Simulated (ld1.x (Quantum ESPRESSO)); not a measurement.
## thallium: ultrasoft pseudisation with LDA (PZ), scalar-relativistic reference atom.

```json
{
  "Element": "thallium",
  "Generator": "ld1.x (Quantum ESPRESSO) 7.5",
  "Type": "ultrasoft",
  "Functional": "LDA (PZ)",
  "Relativity": "scalar-relativistic",
  "Frozen core": "[Xe] 4f14 5d10",
  "Valence charge": "3",
  "Reference configuration": "6s2 6p1",
  "Partial waves": "6s (bound): rcut 1.95, rcutus 2.40 bohr; 6s channel at -0.4 Ry: rcut 1.95, rcutus 2.40 bohr; 6p (bound): rcut 0.95, rcutus 1.05 bohr; 6p channel at 1.35 Ry: rcut 0.95, rcutus 1.05 bohr; 6d channel at 0.35 Ry: rcut 1.90, rcutus 2.35 bohr; 6d channel at 1.5 Ry: rcut 1.90, rcutus 2.35 bohr",
  "Local potential": "all-electron potential smoothed inside 2.05 bohr (lloc = -1)",
  "Core correction": "a·sin(br)/r model core inside 1.05 bohr",
  "Augmentation charge": "PSQ, inside the norm-conserving radii"
}
```

All-electron outer shells of the reference configuration (LDA (PZ), scalar-relativistic, ld1.x):

```tsv
shell	level (eV)	outermost node (bohr)	outermost maximum (bohr)
5p	-76.26	0.50	0.90
5d	-15.62	0.53	1.11
6s	-9.83	1.04	2.08
6p	-2.58	1.23	2.91
```

(1) Is a potential produced?

## Answers

(1) No. ld1.x (Quantum ESPRESSO) 7.5 stopped with "run_pseudo: Errors in PS-KS equation": the pseudo-atom solver did not find the valence states with the expected number of nodes, which is the usual sign of a ghost state. The 6p radius of 1.05 bohr lies inside the outermost node of the all-electron wave at 1.23 bohr. Before that it printed "Warning: n=2, l=1 expected 0 nodes, found 1".

The run behind this lasted 0.6 s of wall time on one thread (processor not recorded).
